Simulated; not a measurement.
The multiplicity was assumed; other spin states weren't computed.

Cartesian coordinates (Å):
```xyz
23

Fe    -0.0004     0.0027     0.0204
C      1.1929     0.0284     1.7885
H      2.2844     0.0257     1.7928
C      0.3614     1.1759     1.8369
H      0.6886     2.2157     1.8360
C     -0.9865     0.7111     1.7468
H     -1.8773     1.3421     1.7273
C     -0.9879    -0.7281     1.8195
H     -1.8704    -1.3686     1.8159
C      0.3565    -1.1497     1.8180
H      0.7128    -2.1808     1.8259
C      1.4183    -0.0236    -1.4955
H      2.5075    -0.0528    -1.4015
C      0.7492     1.2249    -1.5744
H      1.3143     2.1603    -1.5535
C     -0.6644     1.2362    -1.5309
H     -1.2032     2.1855    -1.4625
C     -1.3984     0.0099    -1.5164
H     -2.4887     0.0395    -1.4345
C     -0.7286    -1.2385    -1.5732
H     -1.2952    -2.1731    -1.5486
C      0.6843    -1.2507    -1.5093
H      1.2220    -2.1995    -1.4282
```
Charge 0, spin multiplicity 2.

**Question.** Give the total energy, dipole moment, charge on the central atom (Mulliken) and highest occupied spin orbital at the level the program with PBE0-D3(BJ)/def2-TZVP // r2SCAN-D4/def2-SVP.

**Answer.** 
```yaml
total_energy: -1688.9401 Ha
dipole_moment: 1.40 D
charge on the central atom (Mulliken): 0.37 e
highest_occupied_spin_orbital: -4.08 eV
```
